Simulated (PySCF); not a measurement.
## Po (polonium, neutral) across methods

[Xe] 4f14 5d10 6s1 6p4 7s1, high-spin 5P determinant (an excited configuration). Computed with PySCF 2.14 in x2c-TZVPPall with one added diffuse shell each of s, p, d, f type (12s8p7d4f, 99 functions), with scalar relativity by spin-free X2C-1e.

```json
{"method": "PBE0", "E (hartree)": "-22196.95", "mean ε 6p α (eV)": "-10.499", "mean ε 6p β (eV)": "-8.100", "mean ε 7s α (eV)": "-2.025", "Σ⟨r²⟩ (bohr²)": "92.26", "⟨S²⟩": "6.005"}
{"method": "PBE", "E (hartree)": "-22197.26", "mean ε 6p α (eV)": "-9.246", "mean ε 6p β (eV)": "-7.378", "mean ε 7s α (eV)": "-1.574", "Σ⟨r²⟩ (bohr²)": "92.18", "⟨S²⟩": "6.004"}
{"method": "r2SCAN", "E (hartree)": "-22197.17", "mean ε 6p α (eV)": "-9.822", "mean ε 6p β (eV)": "-7.515", "mean ε 7s α (eV)": "-1.587", "Σ⟨r²⟩ (bohr²)": "92.54", "⟨S²⟩": "6.009"}
{"method": "LDA", "E (hartree)": "-22184.06", "mean ε 6p α (eV)": "-9.370", "mean ε 6p β (eV)": "-7.597", "mean ε 7s α (eV)": "-1.705", "Σ⟨r²⟩ (bohr²)": "91.94", "⟨S²⟩": "6.002"}
{"method": "B97-3", "E (hartree)": "-22196.61", "mean ε 6p α (eV)": "-10.442", "mean ε 6p β (eV)": "-8.047", "mean ε 7s α (eV)": "-1.889", "Σ⟨r²⟩ (bohr²)": "92.51", "⟨S²⟩": "6.008"}
{"method": "BLYP", "E (hartree)": "-22198.38", "mean ε 6p α (eV)": "-8.915", "mean ε 6p β (eV)": "-7.374", "mean ε 7s α (eV)": "-1.336", "Σ⟨r²⟩ (bohr²)": "92.35", "⟨S²⟩": "6.003"}
{"method": "PW91", "E (hartree)": "-22199.23", "mean ε 6p α (eV)": "-9.294", "mean ε 6p β (eV)": "-7.435", "mean ε 7s α (eV)": "-1.617", "Σ⟨r²⟩ (bohr²)": "92.09", "⟨S²⟩": "6.004"}
```

**Question.** Estimate the same row for UHF.

**Answer.** E (hartree) = -22190.94538; mean ε 6p α (eV) = -13.542; mean ε 6p β (eV) = -9.000; mean ε 7s α (eV) = -2.947; Σ⟨r²⟩ (bohr²) = 93.61; ⟨S²⟩ = 6.017.

Spin-orbit coupling is strong in this species (close to jj coupling), so the high-spin LS determinant is a model state, not a physical level. The outer electron is Rydberg-like, and this basis confines it to a smaller radius and binds it less than a complete one would.
